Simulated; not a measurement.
Results of a calculation; reference values are marked as such.
All-electron atom: Md7+ in [Rn] 5f8.

Code: a radial shooting solver on a logarithmic mesh with Libxc functionals. Model: Dirac Kohn-Sham, relativistic LDA (MacDonald-Vosko exchange, VWN5 correlation), spin-unpolarised, spherical densities, finite nucleus; open shells fill j = l - 1/2 first; Fermi nuclear charge, rms radius 5.89 fm (estimated from 0.836 A^(1/3) + 0.57 fm).

Energy parts (eV):
part                       energy
total                  -971043.37
kinetic                1251973.22
electron-nucleus      -2558012.06
Hartree                 347302.51
exchange-correlation    -12307.04

Orbitals (lengths in bohr, moments of r in powers of bohr):
| orbital | occ. | eigenvalue (eV) | <r^2> | small-component weight |
|---|---|---|---|---|
| 1s1/2 | 2 | -144657.6 | 0.0002012 | 1.58e-01 |
| 2s1/2 | 2 | -28137.39 | 0.002912 | 3.79e-02 |
| 2p1/2 | 2 | -27271.48 | 0.001957 | 3.82e-02 |
| 2p3/2 | 4 | -21221.54 | 0.003109 | 3.09e-02 |
| 3s1/2 | 2 | -7397.161 | 0.01891 | 1.32e-02 |
| 3p1/2 | 2 | -6991.623 | 0.01678 | 1.32e-02 |
| 3p3/2 | 4 | -5561.741 | 0.02277 | 1.10e-02 |
| 3d3/2 | 4 | -4925.535 | 0.01685 | 1.10e-02 |
| 3d5/2 | 6 | -4650.933 | 0.01841 | 1.05e-02 |
| 4s1/2 | 2 | -2063.699 | 0.08595 | 4.98e-03 |
| 4p1/2 | 2 | -1873.540 | 0.08454 | 4.88e-03 |
| 4p3/2 | 4 | -1482.796 | 0.1100 | 4.05e-03 |
| 4d3/2 | 4 | -1182.726 | 0.1066 | 3.84e-03 |
| 4d5/2 | 6 | -1113.273 | 0.1143 | 3.65e-03 |
| 4f5/2 | 6 | -715.8737 | 0.1024 | 3.31e-03 |
| 4f7/2 | 8 | -696.3549 | 0.1060 | 3.23e-03 |
| 5s1/2 | 2 | -561.7359 | 0.3468 | 1.76e-03 |
| 5p1/2 | 2 | -482.0360 | 0.3674 | 1.66e-03 |
| 5p3/2 | 4 | -378.2570 | 0.4763 | 1.34e-03 |
| 5d3/2 | 4 | -260.8458 | 0.5628 | 1.13e-03 |
| 5d5/2 | 6 | -245.1247 | 0.6046 | 1.07e-03 |
| 6s1/2 | 2 | -160.5095 | 1.492 | 4.94e-04 |
| 6p1/2 | 2 | -133.8490 | 1.731 | 4.27e-04 |
| 6p3/2 | 4 | -112.4634 | 2.259 | 3.34e-04 |
| 5f5/2 | 6 | -111.9425 | 0.9737 | 6.81e-04 |
| 5f7/2 | 2 | -109.1756 | 1.012 | 6.57e-04 |
| 6d3/2 | 0 | -78.4598 | 3.262 | 2.33e-04 |
| 6d5/2 | 0 | -75.9070 | 3.470 | 2.21e-04 |
| 7s1/2 | 0 | -68.2471 | 5.702 | 1.59e-04 |

The highest occupied level is 5f7/2 at -109.18 eV. For comparison, the ionisation energy in NIST's Atomic Spectra Database is 115 eV (theoretical). In exact Kohn-Sham theory the highest level is minus the ionisation energy, but local and semilocal functionals leave it too shallow, through self-interaction and a potential that decays too fast; potentials with the right tail come closer. The electron density at the nucleus is 1.302e+07 e/bohr^3.

Beside tabulated values, note that spin-unpolarised runs miss the spin-polarisation part of the exchange energy of open shells.

Timing: the run behind this took 0.18 s on one thread (processor not recorded).
